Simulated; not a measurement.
Results of a calculation; reference values are marked as such.
Species: the seaborgium ion Sg6+. Configuration: [Rn] 5f14 (the NIST ground configuration). Level of theory: Dirac Kohn-Sham, PBE, spin-unpolarised, spherical densities, finite nucleus; Fermi nuclear charge, rms radius 5.97 fm (a radial shooting solver on a logarithmic mesh with Libxc functionals).

X-ray form factor f0, the Fourier transform of the density (f0(0) = 100):

sin(theta)/lambda (1/angstrom)  f0 (electrons)
0.05                                    99.325
0.1                                     97.370
0.15                                    94.332
0.2                                     90.487
0.25                                    86.145
0.3                                     81.591
0.4                                     72.716
0.5                                     64.930
0.6                                     58.468
0.8                                     48.769
1                                       41.886
1.25                                    35.529
1.5                                     30.532
2                                       22.695

The run behind this took 0.19 s of wall time on one thread (processor not recorded).
